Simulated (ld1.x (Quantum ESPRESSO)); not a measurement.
## Transferability test, TM potential for Ce (Z = 58)

- Element: cerium (Ce)
- Generator: ld1.x (Quantum ESPRESSO) 7.5
- Type: norm-conserving Troullier–Martins (Kleinman–Bylander form)
- Functional: BLYP
- Relativity: scalar-relativistic
- Frozen core: [Kr] 4d10
- Valence charge: 12
- Reference configuration: 4f1 5s2 5p6 5d1 6s2 6p0
- Partial waves: 5p (bound): rc 3.00 bohr; 5d (bound): rc 2.15 bohr; 4f (bound): rc 0.85 bohr; 5s (bound): rc 2.05 bohr
- Local potential: the s channel
- Core correction: a·sin(br)/r model core, default radius (core density twice the valence density)

Occupied shells without a wave of their own: 6s. They enter only through the test configuration that unscreens the potential, and ld1.x also counts them in the model core charge.

Energies are relative to the spin-unpolarised reference configuration 4f1 5s2 5p6 5d1 6s2 6p0; without spin polarisation the order of configurations can differ from experiment. The frozen-core shift is the all-electron ΔE with the core orbitals held at their reference shape minus the fully relaxed ΔE.

ld1.x takes every shell without a wave as core, so the model core holds the 6s electrons as well and exchange and correlation see them twice. This cancels in the reference configuration, but the file is broken for other ones, and its errors say nothing about a proper core correction.

```tsv
valence configuration	charge	ΔE all-electron (eV)	error AE − PS (meV)	frozen-core shift (meV)
4f1 5s2 5p6 5d1 6s1 6p0	+1	5.979	-490	+1.1
4f1 5s2 5p6 5d1 6s0 6p0	+2	17.139	-1432	+3.0
4f1 5s2 5p6 5d0 6s0 6p0	+3	36.245	-2120	+3.9
4f1 5s2 5p6 5d1 6s1.5 6p0	+0.5	2.378	-196	+0.4
4f0 5s2 5p6 5d2 6s2 6p0	0	4.786	-244	+339
4f0 5s2 5p6 5d2 6s1 6p0	+1	11.115	-931	+347
4f2 5s2 5p6 5d0 6s2 6p0	0	-0.258	-212	+228
```

The potential misses its own reference levels by up to 0.3 eV.

Cost: the calculation behind this took 3 s of wall time on one thread (processor not recorded).
